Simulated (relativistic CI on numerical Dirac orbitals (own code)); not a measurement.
Ac XXI: computed level list

Computed by Dirac-Coulomb-Breit CI, separate exchange-only KLI orbitals for each configuration, QED by a radiative potential, unscaled Slater integrals (own radial code, finite nucleus).

CI space (outside the closed core [Kr] 4d10 4f14): 5s2 5p6 5d, 5s2 5p6 5f, 5s2 5p5 5d2, 5s2 5p6 6s, 5s 5p6 5d2, 5s2 5p6 5g, 5s2 5p5 5d 5f, 5s2 5p6 6p, 5s2 5p6 6d, 5s 5p6 5d 5f, 5s2 5p5 5d 5g, 5s2 5p5 5d 6s, 5s2 5p6 7s, 5p6 5d3, 5p5 5d4, 5p5 5d3 5f. Double excitations out of closed p, d and f shells are left out; levels of such configurations are missing from the list, as are those of other unlisted configurations, and high levels can miss mixing partners. These lack a partner that the ground configuration has and come out too high: 5s2 5p5 5d 5g, 5s2 5p5 5d 6s.

The lowest level is 5s2 5p6 5d 2D_3/2, with 100 % of that term; Hund's rules for 5s2 5p6 5d give 2D with J = 3/2, in agreement.

```
No.  Configuration  Term     J   E (eV)    %   Next component (%)
  1     5s2 5p6 5d    2D   3/2    0.000  100                     
  2     5s2 5p6 5d    2D   5/2    8.428  100                     
  3    5p5 5d2(3F)   4D°   1/2   87.501   88               10 2P°
  4    5p5 5d2(3F)   4D°   3/2   87.549   49               22 4F°
  5    5p5 5d2(3F)   4F°   5/2   89.415   38               20 2D°
  6    5p5 5d2(3F)   4G°   7/2   90.576   35               30 2G°
  7    5p5 5d2(3P)   4P°   3/2   94.254   32               22 2P°
  8    5p5 5d2(3F)   4D°   5/2   94.627   46               26 4P°
  9    5p5 5d2(3F)   4G°   9/2   96.363   71               15 2G°
 10    5p5 5d2(3P)   4D°   7/2   96.420   47               33 4F°
 11    5p5 5d2(1D)   2D°   3/2   97.712   38               37 4D°
 12    5p5 5d2(3P)   4P°   5/2   97.892   39               36 2F°
 13    5p5 5d2(1G)   2H°  11/2   98.436   50               50 4G°
 14    5p5 5d2(3F)   2G°   7/2   99.314   46               30 2F°
 15    5p5 5d2(3P)   4P°   1/2  100.341   34               28 2S°
 16    5p5 5d2(1D)   2F°   7/2  101.559   38               31 4D°
 17    5p5 5d2(3P)   2D°   5/2  101.954   41               39 4D°
 18    5p5 5d2(3P)   2D°   3/2  102.663   32               28 4S°
 19    5p5 5d2(1G)   2G°   9/2  102.995   53               30 4F°
 20    5p5 5d2(3F)   4G°  11/2  105.223   50               50 2H°
 21    5p5 5d2(1G)   2F°   5/2  106.138   57    27 5s2 5p6 5f 2F°
 22    5p5 5d2(1D)   2D°   5/2  106.418   53               17 4P°
 23    5p5 5d2(1D)   2F°   7/2  106.908   45               35 4D°
 24    5p5 5d2(1G)   2G°   9/2  108.035   52               32 4F°
 25    5p5 5d2(1D)   2P°   1/2  109.373   62               20 2S°
 26    5p5 5d2(3P)   2D°   3/2  109.465   36               32 4F°
 27     5s2 5p6 6s    2S   1/2  109.989  100                     
 28    5p5 5d2(3F)   2F°   7/2  113.377   39               25 4D°
 29    5p5 5d2(3P)   2P°   1/2  114.614   59               26 4D°
 30    5p5 5d2(1S)   2P°   3/2  115.315   63               22 2D°
 31    5p5 5d2(1S)   2P°   3/2  120.690   42               20 4S°
 32    5p5 5d2(3F)   2D°   5/2  121.411   42               21 4D°
 33     5s2 5p6 5f   2F°   7/2  125.168   68   19 5s2 5p5 5d2 2G°
 34     5s2 5p6 5f   2F°   5/2  125.449   62   19 5s2 5p5 5d2 2F°
 35     5s2 5p6 6p   2P°   1/2  135.515   98  1 5s2 5p5 5d 6s 2P°
 36    5p5 5d2(3F)   2F°   5/2  142.879   45               40 4G°
 37    5p5 5d2(3F)   4G°   7/2  147.082   46               24 2G°
 38    5p5 5d2(3P)   2D°   5/2  147.920   30               20 2F°
 39    5p5 5d2(3P)   4D°   3/2  148.619   40               30 2D°
 40    5p5 5d2(3P)   4P°   1/2  149.130   41               31 4D°
 41    5p5 5d2(1G)   2H°   9/2  150.000   43               37 2G°
 42    5p5 5d2(3P)   2P°   1/2  151.554   56               28 4D°
 43     5s2 5p6 6p   2P°   3/2  154.422   95    3 5s2 5p5 5d2 2D°
 44    5p5 5d2(3F)   2D°   3/2  155.570   63               14 4F°
 45    5p5 5d2(3F)   4D°   7/2  155.957   44               31 2F°
 46    5p5 5d2(3F)   2G°   9/2  158.294   43               26 2H°
 47    5p5 5d2(1D)   2P°   3/2  158.309   34               32 2D°
 48    5p5 5d2(1D)   2F°   5/2  159.484   40               34 2D°
 49    5p5 5d2(3F)   2D°   5/2  160.626   57               17 4D°
 50    5p5 5d2(1G)   2F°   7/2  161.693   65               26 2G°
 51    5p5 5d2(3P)   2P°   3/2  161.752   59               15 4S°
 52    5p5 5d2(1S)   2P°   1/2  164.505   84               11 4D°
 53  5s2 5p5 5d 6s   4P°   1/2  196.235   87               11 2P°
 54     5s2 5p6 6d    2D   3/2  196.259   67     17 5s 5p6 5d2 4F
 55     5s 5d2(3F)    4F   3/2  196.682   37     32 5s2 5p6 6d 2D
 56  5s2 5p5 5d 6s   4P°   3/2  198.565   68               20 4D°
 57     5s 5d2(3F)    4F   5/2  199.142   40  23 5s2 5p5 5d 5f 4F
 58  5s2 5p5 5d 6s   2P°   1/2  199.728   71               24 4D°
 59     5s2 5p6 6d    2D   5/2  200.069   91      5 5s 5p6 5d2 4F
 60  5s2 5p5 5d 6s   4F°   7/2  200.687   50               40 2F°
 61  5s2 5p5 5d 6s   4F°   5/2  200.749   38               31 4D°
 62     5s 5d2(3P)    4P   1/2  201.657   46  31 5s2 5p5 5d 5f 4P
 63  5s2 5p5 5d 5f    4G   5/2  201.882   90                 6 2F
 64  5s2 5p5 5d 6s   2F°   5/2  201.950   50               20 2D°
 65  5s2 5p5 5d 6s   2D°   3/2  202.045   46               20 4F°
 66  5s2 5p5 5d 5f    4G   7/2  204.359   45     17 5s 5p6 5d2 4F
 67     5s 5d2(3F)    4F   7/2  204.966   35  21 5s2 5p5 5d 5f 4F
 68     5s 5d2(3P)    4P   3/2  206.043   46  32 5s2 5p5 5d 5f 4P
 69     5s 5d2(3P)    4P   5/2  206.215   28  20 5s2 5p5 5d 5f 4P
 70  5s2 5p5 5d 5f    2I  11/2  206.582   41                38 4I
```

Energies count from the lowest computed level; ° marks odd parity. Percentages are summed over parent terms; the parents shown are those of the largest component, closed shells are left out there.

The mean weight of the leading LS term, summed over parents, in these 70 levels is 54 %, and that of the leading jj configuration (from the same eigenvectors) 86 %, so jj coupling describes them better and the LS labels are nominal.

At this charge energies of transitions that change n are usually good to better than 1 %, and those within a shell (Δn = 0) to a few per cent.

LS names give the leading component of a level, which can be under half, so a name can repeat, a term be missing and a line seem to break the LS rules.

Cost: the calculation behind this took 3.2 s of wall time on one thread of Arm Neoverse N1. The host was shared with other jobs.
